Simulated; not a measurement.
Starting geometry of a relaxation: [H7OSi2]+ (intended: SMILES [SiH3][OH+][SiH3]), flat 2D drawing taken as the geometry.

```xyz
10

Si     1.5650     0.1316     0.0000
O      0.0000    -0.7719     0.0000
Si    -1.5649     0.1316     0.0000
H      2.8255     0.8594     0.0000
H      2.2907    -1.1254     0.0000
H      0.8383     1.3902     0.0000
H      0.0000    -1.7367     0.0000
H     -2.8244     0.8588     0.0000
H     -2.2912    -1.1264     0.0000
H     -0.8391     1.3888     0.0000
```
Charge +1, spin multiplicity 1.

Level of theory: PBE/def2-TZVP, restricted as run.

After 8 energy evaluations the energy has fallen by 25.4 kcal/mol and the intended bonds are there. The end point (C2v): saddle of order 2, 1029i, 905i cm⁻¹. The lowest imaginary mode moves mainly H4, H8, H5, H9, H10. The symmetry of the start probably held the run here.
Pushed off the saddle, the structure relaxes by a further 107.6 kcal/mol and now the bonds are those of the previous point (now against before: O–Si 1.81 against 1.97 Å; sorted bond angles differing by up to 76°). The end point (C2v): saddle of order 2, 57i, 45i cm⁻¹. The lowest imaginary mode moves mainly H6, H10, H8, H5, H9.
Displaced along the imaginary modes, the structure relaxes by a further 0.29 kcal/mol and now the bonds are those of the previous point (now against before: another conformation, H–Si–O–Si torsions 0/60/119/120/180° against 0/120°). The end point (Cs): minimum.

Final geometry:
```xyz
10

Si     1.6201     0.1426    -0.1637
O     -0.0061    -0.6067     0.1206
Si    -1.6290     0.1884     0.0593
H      1.6981     1.1973     0.8729
H      2.5044    -1.0283     0.0419
H      1.5302     0.6434    -1.5546
H      0.0086    -1.5615     0.3321
H     -2.1714     0.0063     1.4256
H     -2.3479    -0.5421    -1.0100
H     -1.2071     1.5676    -0.2817
```

Bonds are judged by distance (1.2 times the sum of covalent radii, 1.32 for bridging hydrogen, 1.5 where pieces are held stiffly; atoms across a flat four-ring of two O, N, S or halogen bridges, and doubly bridged s-block atoms, are not joined).
